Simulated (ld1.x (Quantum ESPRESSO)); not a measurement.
W (Z = 74): ultrasoft pseudisation with LDA (PZ), scalar-relativistic reference atom.

ld1.x (Quantum ESPRESSO) 7.5 input, shortened:

```
&input
   title='W', zed=74., rel=1, dft='PZ', iswitch=3,
   config='[Xe] 4f14 5d4 6s0.5 6p0'
 /
 &inputp
   pseudotype=3, tm=.true., lloc=-1, rcloc=2.60,
   nlcc=.true., rcore=1.70,
   which_augfun='PSQ', rmatch_augfun=2.15
 /
6
6S  1  0   0.50   0.00  2.00  2.15  0.0
6S  1  0   0.00   2.35  2.00  2.15  0.0
6P  2  1   0.00   0.00  2.45  2.80  0.0
6P  2  1   0.00  -0.45  2.45  2.80  0.0
5D  3  2   4.00   0.00  1.95  2.70  0.0
5D  3  2   0.00   1.30  1.95  2.70  0.0
 &test
   configts(1)='5d4 6s0.5 6p0'
 /
```

All-electron outer shells of the reference configuration (LDA (PZ), scalar-relativistic, ld1.x):

```json
{"shell": "4f", "level (eV)": "-45.24", "outermost node (bohr)": "–", "outermost maximum (bohr)": "0.43"}
{"shell": "6s", "level (eV)": "-16.01", "outermost node (bohr)": "1.27", "outermost maximum (bohr)": "2.51"}
{"shell": "5d", "level (eV)": "-16.00", "outermost node (bohr)": "0.63", "outermost maximum (bohr)": "1.49"}
{"shell": "6p", "level (eV)": "-10.04", "outermost node (bohr)": "1.51", "outermost maximum (bohr)": "3.18"}
```

Task: Does the generator finish with these settings?

Result: No. ld1.x (Quantum ESPRESSO) 7.5 stopped with "find_q: problem finding q": no Bessel wave vectors were found that match the logarithmic derivative at the chosen radius.

Cost: the run behind this lasted 0.21 s of wall time on one thread (processor not recorded).
